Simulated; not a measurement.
A nudged elastic band was laid between two geometries of CH7AlBSi (11 atoms, charge 1, multiplicity 1).

Computed with RKS PBE-D4/6-31G.

```
movable images  : 5
climbing image  : yes
spring          : 5.0 eV/Å²
optimiser       : quadratic models (default)
start path      : IDPP
force threshold : 0.05 eV/Å
iteration limit : 60
end points      : relaxed
```

Initial state:

```xyz
11
Properties=species:S:1:pos:R:3
B -0.093 1.460 0.108
C -0.794 0.071 0.255
Al -0.139 -0.558 1.936
Si 0.287 -0.857 -1.187
H 1.004 1.645 0.603
H -0.597 2.337 -0.535
H -1.863 -0.006 0.012
H 0.607 -0.931 3.290
H 0.854 0.216 -2.082
H -0.683 -1.767 -1.882
H 1.417 -1.609 -0.518
```

Final state:

```xyz
11
Properties=species:S:1:pos:R:3
B -0.768 1.257 -0.145
C -0.669 -0.173 0.476
Al 0.560 0.104 1.916
Si 0.408 -1.017 -1.019
H 0.185 2.014 -0.087
H -1.753 1.611 -0.727
H -1.594 -0.748 0.624
H 1.675 0.532 2.968
H 1.873 -0.916 -0.643
H 0.149 -0.224 -2.274
H -0.066 -2.439 -1.089
```

Question: What changes between the two ends?

Answer: No bond is made or broken. The dihedral Al3–C2–Si4–H10 goes from 112 to -129°.

Question: Give the energies along the band, and the barrier.

Answer: The forces met the threshold. The highest image is number 3 of 0 to 6, 3.6 kJ/mol above the ends, which have the same energy within 2 meV. A vibrational analysis at the climbing image gives one clearly imaginary mode, 92i cm⁻¹: a first-order saddle point. Limits of this set-up: no polarisation functions, the dipole of an ion depends on the origin.

| image | path coordinate (Å) | energy (kJ/mol) | dihedral Al3–C2–Si4–H10 (°) |
| --- | --- | --- | --- |
| 0 | 0.00 | 0.0 | 112 |
| 1 | 0.75 | 1.1 | 133 |
| 2 | 1.51 | 3.0 | 151 |
| 3 | 2.26 | 3.6 | 169 |
| 4 | 3.08 | 2.3 | -171 |
| 5 | 3.89 | 0.9 | -150 |
| 6 | 4.71 | 0.0 | -129 |

Question: What is the geometry of the highest image?

Answer: 
```xyz
11
Properties=species:S:1:pos:R:3
B -0.575 1.373 -0.001
C -0.643 -0.144 0.366
Al 0.392 -0.112 1.981
Si 0.375 -1.003 -1.164
H 0.368 2.049 0.381
H -1.409 1.900 -0.682
H -1.628 -0.640 0.363
H 1.348 0.140 3.229
H 1.474 -0.061 -1.581
H -0.654 -1.204 -2.237
H 0.953 -2.298 -0.655
```

Time of the run: 100 s on 1 thread of Arm Neoverse V1 (shared host), peak memory 0.11 GiB.
